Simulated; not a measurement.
The gradient vanishes at this geometry of [SH2F]+.

```xyz
4

S     -0.1001     0.0000     0.0000
H     -0.6762     0.0000     1.2307
H     -0.6762     0.0000    -1.2307
F      1.4525     0.0000     0.0000
```
Charge +1, spin multiplicity 1.

### Question
Is this stationary point a minimum or a saddle point for PBE/def2-TZVP, restricted? Give the evidence from the Hessian.

### Answer
First-order saddle, 1220i cm⁻¹. Harmonic wavenumbers (cm⁻¹): 1220i, 746, 912, 1048, 2525, 2614. The lowest imaginary mode moves mainly H2, H3. Stepping along it and relaxing lowers the energy by 183.7 kJ/mol: the bonds are kept, in a shape that is pyramidal, angles summing to 290° (that point against this one: the H–S–H angle is smaller by 38°), and the point group is then Cs (minimum).
